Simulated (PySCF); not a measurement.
Members of one family of related compounds. Method used: PySCF 2.14.0, density-fitted response routines, TDDFT PBE0/def2-SVPD, vertical, gas phase, core orbitals frozen in the response. Geometries: PBE0-D3(BJ)/def2-SVP; one conformer of each isolated species. Triplets are in the Tamm–Dancoff approximation.

Question: Rank by computed HOMO energy, highest first.
A. `CC[C@]12C[C@](B(O)O)(C1)C2`
B. `CB(C)[C@]12C[C@](B(O)O)(C1)C2`
C. `NC[C@]12C[C@](B(O)O)(C1)C2`
D. `C=C[C@]12C[C@](B(O)O)(C1)C2`
E. `OB(O)[C@]12C[C@](F)(C1)C2`

Answer: C (-7.07 eV), B (-7.32 eV), D (-7.56 eV), A (-7.81 eV), E (-8.80 eV).

| SMILES | HOMO (eV) | T1 (eV) | S1 (eV) | α (au) | gap (eV) | S1 mainly |
| --- | --- | --- | --- | --- | --- | --- |
| NC[C@]12C[C@](B(O)O)(C1)C2 | -7.07 | 5.94 | 6.20 | 96.1 | 7.14 | H→L+1 (75%) |
| CB(C)[C@]12C[C@](B(O)O)(C1)C2 | -7.32 | 4.68 | 5.12 | 113.1 | 6.57 | H→L (97%) |
| C=C[C@]12C[C@](B(O)O)(C1)C2 | -7.56 | 4.23 | 6.63 | 100.1 | 7.40 | H-1→L (96%) |
| CC[C@]12C[C@](B(O)O)(C1)C2 | -7.81 | 6.78 | 6.93 | 99.9 | 7.89 | H→L (98%) |
| OB(O)[C@]12C[C@](F)(C1)C2 | -8.80 | 7.50 | 7.58 | 75.9 | 8.31 | H→L (95%) |

H and L stand for HOMO and LUMO.


Run times: 5 timed runs behind this (TDDFT PBE0/def2-SVPD; inputs of 17 to 25 atoms) took 2.1 to 7.9 min of wall time each (median 6 min), on one thread of Arm Neoverse V1 or Arm Neoverse V2. The hosts were shared with other jobs.
